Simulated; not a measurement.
Reaction (formal exchange of groups at the Al–C bond): `[CH3][Al]([CH3])[GaH2]` + `BCl` → `[CH3][Al]([GaH2])[BH]Cl` + CH₄

Calculated with an electronic-structure code (gas phase, PBE0-D4/def2-TZVP geometries, no zero-point term in ΔE). CBS: MP2 limit from def2 TZ/QZ plus the TZ coupled-cluster correction, frozen cores. This one scheme is used for every species. DFT in def2-TZVPP. B3LYP here is the variant with VWN-RPA as its local correlation; programs differ in this. HSE06 is defined as in plane-wave codes. For Ga outer-core shells are correlated without core-valence functions, which leaves a few kJ/mol of doubt a bond. Scalar relativity is left out up to krypton. One conformer a species, not always the lowest.

| level | ΔE (kJ/mol) | difference from CCSD(T)/CBS |
| --- | --- | --- |
| LDA (SPW92) | 9.9 | -6.8 |
| PBE-D4 | 6.4 | -10.3 |
| BLYP-D4 | 12.0 | -4.7 |
| r2SCAN0-D4 | 16.3 | -0.4 |
| HSE06-D4 | 10.4 | -6.3 |
| ωB97M-V | 22.3 | 5.6 |
| B2PLYP | 19.4 | 2.7 |
| PBE-QIDH | 17.4 | 0.7 |
| PBE | 7.4 | -9.3 |
| PBE0 | 11.8 | -4.9 |
| B3LYP | 16.8 | 0.1 |
| RPA@PBE/def2-TZVPP | 17.5 | 0.8 |
| SCS-MP2/def2-TZVPP | 22.5 | 5.8 |
| CCSD(T)/def2-TZVPP | 17.1 | 0.4 |
| MP2/def2-QZVPP | 23.5 | 6.8 |
| SCS-MP2/def2-QZVPP | 22.4 | 5.7 |
| CCSD(T)/CBS | 16.7 | 0 |

Largest T1 diagnostic among the species: 0.014.

From BLYP to BHLYP (50 % exact exchange), in def2-TZVPP and without D4, ΔE moves by +7.2 kJ/mol. At CCSD(T), def2-SVP lies −3.8 kJ/mol from the extrapolated value and def2-TZVPP +0.4 kJ/mol.

CCSD(T)/CBS has its own doubt, a few kJ/mol and more with outer-core shells, so smaller differences from it don't rank the levels.

Wall-clock times of runs on species here (4 to 12 atoms): HSE06-D4/def2-TZVPP single point, 0.65 s on 2 threads; CCSD(T)/def2-SVP single point (4 runs), 0.2 to 11 s each on 2 to 4 threads; wB97M-V/def2-TZVPP single point (4 runs), 0.9 to 19 s each on 2 to 4 threads; CCSD(T)/def2-TZVPP single point (4 runs), 0.55 s to 5.1 min each on 2 to 4 threads. They ran on Arm Neoverse V1 or Arm Neoverse V2 (where recorded). Some hosts were shared, and the program was a development build.
